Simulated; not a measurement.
Total energies of trans-PdH2(CNMe)2 (C₄H₈N₂Pd) from the program at PBE0-D4/def2-TZVP, gas phase (1 Eh = 27.2114 eV = 2625.5 kJ/mol). The reference geometry is relaxed at PBE-D4/def2-SVP.

```xyz
15

Pd    0.0001    0.0008    0.0001
H    -0.9305   -1.1800   -0.6666
C    -1.1380    0.0208    1.5548
N    -1.8361    0.0328    2.5092
C    -2.6635    0.0456    3.6470
H    -2.9965   -0.9828    3.8979
H    -3.5632    0.6670    3.4591
H    -2.1229    0.4668    4.5200
H     0.9307    1.1817    0.6668
C     1.1382   -0.0194   -1.5546
N     1.8365   -0.0320   -2.5089
C     2.6636   -0.0459   -3.6470
H     3.5165   -0.7384   -3.4916
H     3.0689    0.9675   -3.8474
H     2.0962   -0.3844   -4.5387
```

| state | geometry | energy (Eh) |
| --- | --- | --- |
| charge 0 singlet | reference | -394.36515 |
| charge 1 doublet | reference | -394.08516 |
| charge 0 triplet | relaxed at PBE-D4/def2-SVP | -394.30038 |
| free Pd atom (singlet) | – | -127.85727 |
| free H atom (doublet) | – | -0.50104 |
| free C atom (triplet) | – | -37.80537 |
| free N atom (quartet) | – | -54.54382 |

In the def2 sets Pd takes a core potential; there is no spin–orbit coupling.

Q: Work out the vertical ionisation energy to the doublet.

A: E(charge 1 doublet) − E(charge 0 singlet) = -394.08516 − (-394.36515) = 0.27999 Eh = 7.62 eV. For comparison, −ε of the highest occupied level is 5.86 eV at this level, 1.76 eV less.

Q: Which of the charge 0 states is lowest, and how far above it are the others?

A: The singlet. triplet: -394.30038 − (-394.36515) = 0.06477 Eh = 170.1 kJ/mol.

Q: What is the binding energy per atom against free atoms?

A: Atoms: 1 × (-127.85727) + 8 × (-0.50104) + 4 × (-37.80537) + 2 × (-54.54382) = -392.17471 Eh. Binding: -392.17471 − (-394.36515) = 2.19044 Eh = 59.60 eV, or 3.97 eV for each of 15 atoms (no zero-point energy, no counterpoise term).

Run times: 3 timed runs behind this (PBE0-D4/def2-TZVP single point; inputs of 15 atoms) took 8 to 16 s of wall time each, on 4 threads of Intel Xeon Platinum 8259CL. Launch command: `dft run in.yaml --threads 4 --pin off --events-out ev --progress --plain --max-ram 8704MiB`. The hosts were shared with other jobs. The program was a development build.
